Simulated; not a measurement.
Problem. These are the eigenvalues of the occupied orbitals of an atom or ion with whole-number occupations (eV). All-electron calculation, scalar-relativistic Kohn-Sham, LDA (Slater exchange, Perdew-Wang correlation), spin-polarised, spherical densities, point nucleus. Program: a radial shooting solver on a logarithmic mesh with Libxc functionals.

orbital  eigenvalue
1s up     -158224.2
1s down   -158224.2
2s up     -31111.24
2s down   -31111.23
2p up     -24426.51
2p down   -24426.50
3s up     -8166.702
3s down   -8166.694
3p up     -6363.757
3p down   -6363.749
3d up     -5111.438
3d down   -5111.430
4s up     -2241.472
4s down   -2241.461
4p up     -1657.048
4p down   -1657.035
4d up     -1180.084
4d down   -1180.070
4f up     -709.9911
4f down   -709.9781
5s up     -549.1795
5s down   -549.1592
5p up     -359.0202
5p down   -358.9963
5d up     -192.1556
5d down   -192.1241
6s up     -100.7832
6s down   -100.7026
6p up      -56.0247
6p down    -55.7988
5f up      -40.3395
5f down    -40.2671
7s up      -23.6056
6f up       -6.7476

Which element is it, and in what charge state? The configuration may be excited. Open shells, if any, are filled with parallel spins first.

Solution. Z = 104, rutherfordium, charge +2: Rf2+ in [Rn] 5f14 7s1 6f1. The list shows which subshells hold electrons but not how many an open one holds; the 1s level, -5814.6 hartree, gives Z - s = 107.8 by -(Z - s)^2/2, which with screening and relativity narrows Z to a few neighbours, and the depths of the outer levels then fix element, charge and occupations together.

The calculation behind this took 0.57 s (wall time) on one thread (processor not recorded).
